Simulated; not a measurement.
Reactions of C₄H₈O₂Si (`C=C[Si](O)(O)C=C`).

Isolated molecules relaxed with PBE0-D4/def2-TZVP; ΔE leaves out vibrations. CCSD(T)/CBS adds triple-zeta CCSD(T) − MP2 to the extrapolated MP2 energy (def2 sets, frozen cores). This one scheme is used for every species. Functionals use def2-TZVPP. For Se, Ti outer-core shells are correlated without core-valence functions, which leaves a few kJ/mol of doubt a bond. Scalar relativity is left out up to krypton. Each species was taken in one conformer, which may not be the lowest.

```csv
reaction,CCSD(T)/CBS(def2) (kJ/mol)
`C=C[Si](O)(O)C=C` + `BNC` → `BN(C)C=C` + `C=C[SiH](O)O`,35
`C=C[Si](O)(O)C=C` + `[OH][Ti]([Cl])([Cl])[Cl]` → `C=C[O][Ti]([Cl])([Cl])[Cl]` + `C=C[SiH](O)O`,52
`C=C[Si](O)(O)C=C` + `CC(F)(S)S` → `C=C[Si](O)(O)S` + `C=CC(C)(F)S`,?
`C=C[Si](O)(O)C=C` + `N=C[SeH]` → `C=C/N=C\[SeH]` + `C=C[SiH](O)O`,35
`C=C[Si](O)(O)C=C` + `O=CO` → `C=COC=O` + `C=C[SiH](O)O`,85
```

(1) Fill in the missing values. (Estimate.)

Largest T1 diagnostic: 0.024, for `[OH][Ti]([Cl])([Cl])[Cl]`.

Results:

(1) Computed: `C=C[Si](O)(O)C=C` + `CC(F)(S)S` → `C=C[Si](O)(O)S` + `C=CC(C)(F)S`: -99.1 kJ/mol.

Wall-clock times of runs on species here: PBE0-D4/def2-TZVP vibrational analysis (7 runs), 28 s to 2.3 min each. They ran on 2 to 4 threads of various AMD EPYC, Arm Neoverse and Intel Xeon processors. Shared hosts; development build.
